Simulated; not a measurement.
Gas-phase electronic energies from the program, PBE0-D4/def2-TZVP geometries. CCSD(T)/CBS adds triple-zeta CCSD(T) − MP2 to the extrapolated MP2 energy (def2 sets, frozen cores). This one scheme is used for every species. DFT in def2-TZVPP. One conformer a species, not always the lowest.

Reaction (formal exchange of groups at a C–Si bond): `C#CC[SiH3]` + `F[SiH3]` → `C#CC[SiH2]F` + SiH₄

```csv
level,ΔE (kJ/mol)
revPBE-D4,-12.1
revPBE,-11.0
CCSD(T)/def2-SVP,-12.1
SCS-MP2/def2-QZVPP,-8.8
```

**Question.** What does CCSD(T)/CBS give? (Best estimate.)

**Answer.** Computed: -10.4 kJ/mol. The listed levels differ from it by -1.7, -0.6, -1.7, 1.6 kJ/mol.

Largest T1 diagnostic among the species: 0.012.

Leaving LDA and LC-ωPBE aside and taking each functional with its dispersion term where it has one, the values, not all of them listed here, spread over 2.7 kJ/mol, from B97M-V to B2PLYP.

CCSD(T)/CBS has its own doubt, a few kJ/mol and more with outer-core shells, so smaller differences from it don't rank the levels.

Wall times of runs on species here (5 to 10 atoms): revPBE-D4/def2-TZVPP single point (4 runs), 0.5 to 1.7 s each; PBE0-D4/def2-TZVP vibrational analysis (4 runs), 7.5 s to 1.9 min each. They ran on 2 to 4 threads of AMD EPYC 9R14 (where recorded). Some hosts were shared with other jobs. The program was a development build.
